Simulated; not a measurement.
Reaction (substitution at a C–O bond): `CC(C)(C)[O][Ga]([F])[Cl]` + `[CH3][Cd][OH]` → `[CH3][Cd][O]C(C)(C)C` + `[OH][Ga]([F])[Cl]`

Program: an electronic-structure code. Geometries: PBE0-D4/def2-TZVP. ΔE: electronic, gas phase. CBS: MP2 limit from def2 TZ/QZ plus the TZ coupled-cluster correction, frozen cores. DFT in def2-TZVPP. Elements past krypton have def2 core potentials. For Cd, Ga outer-core shells are correlated without core-valence functions, which leaves a few kJ/mol of doubt a bond. Scalar relativity is left out up to krypton. One conformer a species, not always the lowest.

`CC(C)(C)[O][Ga]([F])[Cl]`:

Z-matrix (Å, degrees):
```
C
C 1 1.521
H 1 1.092 2 110.9
H 1 1.094 2 110.8 3 -119.4
H 1 1.092 2 110.2 3 119.9
C 2 1.521 1 110.8 3 62.7
C 2 1.520 1 110.7 3 -60.6
O 2 1.434 1 109.6 3 -176.2
H 6 1.092 2 110.9 1 -62.6
H 6 1.092 2 110.2 1 177.5
H 6 1.094 2 110.8 1 56.8
H 7 1.092 2 110.2 1 -58.6
H 7 1.092 2 110.7 1 61.7
H 7 1.092 2 110.2 1 -178.1
Ga 8 1.756 2 124.0 1 -61.0
F 15 1.747 8 122.1 2 -0.1
Cl 15 2.107 8 120.9 2 179.9
```

`[CH3][Cd][OH]`:

Cartesian coordinates in Å:
```
C 0.769 0.297 -1.087
Cd -0.387 -0.034 0.617
O -1.458 -0.230 2.264
H 0.253 0.980 -1.762
H 0.946 -0.646 -1.605
H 1.729 0.732 -0.807
H -1.851 -1.097 2.380
```

`[CH3][Cd][O]C(C)(C)C`:

Cartesian coordinates in Å:
```
C -2.173 -3.335 -0.221
Cd -1.057 -1.609 -0.588
O -0.021 0.001 -1.099
C 0.563 0.870 -0.165
C 1.255 1.969 -0.965
C 1.591 0.128 0.687
C -0.506 1.485 0.736
H -2.593 -3.297 0.785
H -2.989 -3.411 -0.941
H -1.538 -4.216 -0.307
H 1.741 2.698 -0.311
H 2.009 1.530 -1.621
H 0.525 2.489 -1.587
H 2.335 -0.346 0.043
H 2.106 0.796 1.383
H 1.102 -0.654 1.280
H -1.265 1.982 0.127
H -0.086 2.215 1.433
H -0.999 0.706 1.331
```

`[OH][Ga]([F])[Cl]`:

```xyz
5

O     0.578    0.995    0.787
Ga   -0.267   -0.052   -0.348
F    -1.233    0.711   -1.567
Cl   -0.174   -2.165   -0.309
H     1.095    0.511    1.436
```

```json
{"species": "`CC(C)(C)[O][Ga]([F])[Cl]`", "r2SCANh energy (Eh)": "-2718.01292"}
{"species": "`[CH3][Cd][OH]`", "r2SCANh energy (Eh)": "-283.52505"}
{"species": "`[CH3][Cd][O]C(C)(C)C`", "r2SCANh energy (Eh)": "-440.72723"}
{"species": "`[OH][Ga]([F])[Cl]`", "r2SCANh energy (Eh)": "-2560.81014"}
```

**Question.** Work out ΔE.

**Answer.** ΔE = (-440.72723) + (-2560.81014) − (-2718.01292) − (-283.52505) = 0.00060 Eh = +1.6 kJ/mol. CCSD(T)/CBS gives +5.2 kJ/mol.

Largest T1 diagnostic among the species: 0.014.

At CCSD(T), def2-SVP lies −10.5 kJ/mol from the extrapolated value and def2-TZVPP −3.8 kJ/mol. Leaving LDA and LC-ωPBE aside and taking each functional with its dispersion term where it has one, the values, not all of them listed here, spread over 4.9 kJ/mol, from PBE-QIDH to CAM-B3LYP-D4.

Wall-clock times of runs on species here (5 to 19 atoms): CAM-B3LYP-D4/def2-TZVPP single point (4 runs), 1.4 to 18 s each on 2 to 4 threads, plus one NVIDIA H100 GPU for 2 of the runs; CCSD(T)/def2-SVP single point (4 runs), 2.9 to 13 s each on 2 to 4 threads, plus one NVIDIA H100 GPU for 2 of the runs; LC-wPBE/def2-TZVPP single point (3 runs), 1.2 to 14 s each on 2 to 4 threads, plus one NVIDIA H100 GPU for 2 of the runs; B3LYP-D4/def2-TZVPP single point (4 runs), 1.7 to 15 s each on 2 to 4 threads, plus one NVIDIA H100 GPU for 2 of the runs; CCSD(T)/def2-TZVPP single point (4 runs), 35 to 66 s each on 2 to 4 threads, plus one NVIDIA H100 GPU for 2 of the runs; PBE0-D4/def2-TZVP vibrational analysis (2 runs), 28 to 88 s each on 2 to 4 threads. They ran on AMD EPYC 7R13 or Arm Neoverse V2 (where recorded). Some hosts and some GPUs were shared with other jobs. The program was a development build.
